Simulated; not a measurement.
F+, 8 electrons, occupied as [He] 2p4 3p2 (not the ground configuration). Calculated with a radial shooting solver on a logarithmic mesh with Libxc functionals: scalar-relativistic Kohn-Sham, Wu-Cohen GGA, spin-polarised, spherical densities, finite nucleus; open shells are filled with parallel spins first; Fermi nuclear charge, rms radius 2.8976 fm.

Normalised radial functions P(r) = r R(r), r in bohr:

r,1s down,2s down,2p down
0.01441,0.6593,0.1716,0.0051
0.01832,0.8087,0.2102,0.0081
0.0233,0.9827,0.2550,0.0128
0.02961,1.1797,0.3052,0.0201
0.03765,1.3949,0.3590,0.0314
0.04786,1.6179,0.4128,0.0485
0.06084,1.8314,0.4603,0.0740
0.07734,2.0105,0.4922,0.1114
0.09754,2.1213,0.4961,0.1627
0.124,2.1387,0.4568,0.2358
0.1576,2.0299,0.3575,0.3329
0.2004,1.7865,0.1858,0.4553
0.2547,1.4299,-0.0594,0.5992
0.3238,1.0164,-0.3600,0.7530
0.4117,0.6231,-0.6739,0.8959
0.5233,0.3174,-0.9376,0.9988
0.66,0.1328,-1.0801,1.0298
0.839,0.0405,-1.0663,0.9687
1.067,0.0086,-0.8927,0.8127
1.356,0.0012,-0.6214,0.5923
1.724,0.0001,-0.3507,0.3654
2.191,0.0000,-0.1559,0.1861
2.786,0.0000,-0.0509,0.0731
3.541,0.0000,-0.0111,0.0204
4.466,0.0000,-0.0016,0.0040
5.677,0.0000,-0.0001,0.0005
7.217,0.0000,0.0000,0.0000
9.175,0.0000,0.0000,0.0000

1s down: eigenvalue -714.42 eV, 0 radial nodes, <r> = 0.176 bohr, 90 % of the charge inside 0.315 bohr. 2s down (empty): eigenvalue -66.333 eV, 1 radial node at r = 0.242 bohr, <r> = 0.903 bohr, 90 % of the charge inside 1.42 bohr. 2p down: eigenvalue -47.560 eV, 0 radial nodes, <r> = 0.869 bohr, 90 % of the charge inside 1.45 bohr.

Cost: the run behind this took 0.07 s of wall time on one thread (processor not recorded).
